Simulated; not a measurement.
Total energies of `C[SiH2][AlH][S][AlH2]`.

```xyz
13

C     0.091   -2.081   -0.067
Si   -0.694   -0.632   -0.980
Al    0.781    1.312   -1.286
S     0.944    2.940    0.177
Al    0.038    2.002    1.920
H     0.985   -2.431   -0.588
H     0.372   -1.793    0.947
H    -0.613   -2.914   -0.005
H    -1.947   -0.214   -0.283
H    -1.110   -1.094   -2.340
H     1.650    1.549   -2.593
H    -0.253    0.446    1.915
H    -0.243    2.910    3.181
```

Charge 0, multiplicity 1. Geometry: relaxed with PBE0-D4/def2-TZVP. It is one conformer, not always the lowest. Basis def2-TZVPP, the Gaussian-basis code of the program.

RPA on PBE orbitals: Hartree–Fock energy of these orbitals -1212.88947 Eh, correlation -1.18611 Eh (frozen core).

```csv
functional,energy without D4 (Eh),D4 term (kJ/mol)
LDA (SPW92),-1210.51588,–
PBE,-1214.91708,-33.2
r2SCAN,-1215.44996,-8.3
B97M-V,-1215.30757,–
PBE0,-1215.04048,-28.9
B3LYP,-1215.67671,-53.8
r2SCANh,-1215.44219,-9.1
r2SCAN0,-1215.43172,-10.2
HSE06 (plane-wave form),-1215.01113,-27.5
BHLYP,-1215.55979,-47.8
CAM-B3LYP,-1215.58072,-30.3
ωB97X-V,-1215.39026,–
ωB97M-V,-1215.46862,–
PBE-QIDH,-1214.68898,–
```

Q: Give the same for revPBE, BLYP, LC-ωPBE, B2PLYP. (An estimate is asked.)

A: Computed: 
| functional | energy without D4 (Eh) | D4 term (kJ/mol) |
| --- | --- | --- |
| revPBE | -1215.32925 | -81.5 |
| BLYP | -1215.54557 | -69.3 |
| LC-ωPBE | -1215.18833 | – |
| B2PLYP | -1215.05739 | – |

B3LYP takes the VWN-RPA correlation (the form of Gaussian; ORCA's B3LYP/G). HSE06 is the plane-wave form, built on full-range PBE exchange. The double hybrids freeze the cores in their second-order part.

LC-ωPBE has ω = 0.4 bohr⁻¹.

Wall-clock times of runs on this molecule (13 atoms): LC-wPBE/def2-TZVPP single point, 4.5 s; PBE0-D4/def2-TZVPP single point, 6 s; B97M-V/def2-TZVPP single point, 14 s; wB97M-V/def2-TZVPP single point, 20 s; PBE0-D4/def2-TZVP relaxation, 2.5 min; PBE0-D4/def2-TZVP vibrational analysis, 4.6 min. They ran on 4 threads of Arm Neoverse V1. The hosts were shared, and the program was a development build.
